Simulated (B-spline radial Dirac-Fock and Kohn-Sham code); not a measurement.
Form factor and incoherent scattering function of Lr⁹⁰⁺

System: the Lr⁹⁰⁺ ion in the configuration [Ne] 3s2 3p1.

Model: Dirac-Fock orbitals of the configuration average with a finite nucleus. Program: a B-spline atomic structure program. f₀ is the Fourier transform of the spherical electron density, S the Waller-Hartree incoherent function, and s = sin θ/λ. The electron scattering factor follows from the Mott-Bethe formula f_e = 0.023934 Å⁻¹·(Z − f₀)/s².

```
s (Å⁻¹)      f₀      S  f_e (Å)
      0  13.000  0.000        –
   0.07  12.998  0.004  439.616
   0.09  12.996  0.006  265.945
   0.11  12.994  0.009  178.033
   0.13  12.992  0.012  127.471
   0.17  12.986  0.021   74.547
   0.21  12.978  0.032   48.857
   0.26  12.966  0.049   31.877
   0.32  12.949  0.074   21.048
    0.4  12.921  0.115   13.475
    0.5  12.876  0.178    8.628
   0.62  12.811  0.271    5.615
   0.77  12.710  0.412    3.645
   0.96  12.556  0.625    2.349
    1.2  12.320  0.941    1.507
    1.5  11.970  1.390    0.968
   1.87  11.472  1.988    0.626
   2.33  10.788  2.741    0.407
    2.9   9.904  3.610    0.265
   3.62   8.829  4.552    0.172
   4.51   7.668  5.512    0.112
   5.63   6.503  6.534    0.073
   7.01   5.388  7.626    0.048
```

f₀ starts at the number of electrons, 13, and has fallen to half at s ≈ 5.63 Å⁻¹. The sum of ⟨r²⟩ over the electrons is 0.06784 bohr². For an ion f_e diverges as s goes to zero, because of the net charge.

Values without a named source are computed, but for edge energies of neutral atoms, which are taken from tables.
